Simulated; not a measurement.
Reactions of `[CH3][AlH][CH]=O`.

Calculated with an electronic-structure code (gas phase, PBE0-D4/def2-TZVP geometries, no zero-point term in ΔE). CCSD(T)/CBS adds triple-zeta CCSD(T) − MP2 to the extrapolated MP2 energy (def2 sets, frozen cores). This one scheme is used for every species. DFT in def2-TZVPP. B3LYP here is the variant with VWN-RPA as its local correlation; programs differ in this. For Br, Se outer-core shells are correlated without core-valence functions, which leaves a few kJ/mol of doubt a bond. Scalar relativity is left out up to krypton. One conformer a species, not always the lowest.

```csv
reaction,MP2/CBS(def2) (kJ/mol),B3LYP-D4 (kJ/mol),HF/CBS(def2) (kJ/mol),PBE-D4 (kJ/mol),CCSD(T)/CBS(def2) (kJ/mol)
`[CH3][AlH][CH]=O` + `FCS` → `[CH3][AlH][S]CF` + `C=O`,-143,-133,-136,-132,-136
`[CH3][AlH][CH]=O` + HBr → `[CH3][AlH][Br]` + `C=O`,-201,-188,-209,-183,-193
`[CH3][AlH][CH]=O` + `BBr` → `O=CBBr` + `[CH3][AlH2]`,-9,-10,-8,-14,-8
`[CH3][AlH][CH]=O` + `C[SeH]` → `[CH3][AlH][Se]C` + `C=O`,-152,-139,-143,-139,-145
`[CH3][AlH][CH]=O` + `C[SiH2]F` → `[CH3][AlH][CH2][SiH2]F` + `C=O`,-38,-30,-30,-31,-34
`[CH3][AlH][CH]=O` + `CCO` → `CCOC=O` + `[CH3][AlH2]`,-70,-73,-78,-76,-66
```

Largest T1 diagnostic: 0.015, for `C=O`.

Wall-clock times of runs on species here (2 to 13 atoms): PBE-D4/def2-TZVPP single point (15 runs), 0.4 to 6 s each; PBE0-D4/def2-TZVP vibrational analysis (12 runs), 3.5 s to 4.5 min each. They ran on 2 to 4 threads of various AMD EPYC and Arm Neoverse processors (where recorded). Some hosts were shared, and the program was a development build.
